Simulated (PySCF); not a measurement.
C4H6Si, SMILES C1=C[SiH2]C=C1. Heavy atoms are numbered as in [CH:1]1=[CH:2][SiH2:3][CH:4]=[CH:5]1. Hydrogens are named by the atom that carries them.

Geometry optimised at PBE-D3(BJ)/def2-SVP.

Computed with PBE0/def2-TZVP (PySCF).

ESP charges are fitted to the potential on shells at 1.4 to 2.0 van der Waals radii. Atomic charges (e), one atom of each kind:

```csv
atom,Löwdin,Mulliken,meta-Löwdin,IAO,ESP fit
C1 (CH),-0.16,-0.11,-0.10,…,-0.06
C2 (CH),-0.25,-0.26,-0.37,-0.44,-0.38
Si3 (SiH2),0.32,0.28,0.60,…,0.41
H on C1,0.14,0.12,0.12,0.15,0.12
H on C2,0.13,0.13,0.13,0.16,0.18
H on Si3,-0.02,-0.02,-0.08,…,-0.07
```

Q: Some entries are withheld; supply them. (Estimate from the structure and the level; the computed values follow.)

A: 
- C1 (CH), IAO: -0.13
- Si3 (SiH2), IAO: 0.76
- H on Si3, IAO: -0.11

Q: Give the Mayer and Wiberg (Löwdin basis) orders of the bonds. (Estimate from the structure and the level; the computed values follow.)

A: 
```tsv
bond	Mayer	Wiberg
C1–C2	1.87	1.98
C2–Si3	0.99	1.09
Si3–C4	0.99	1.09
C1–C5	1.06	1.25
C4–C5	1.87	1.98
```
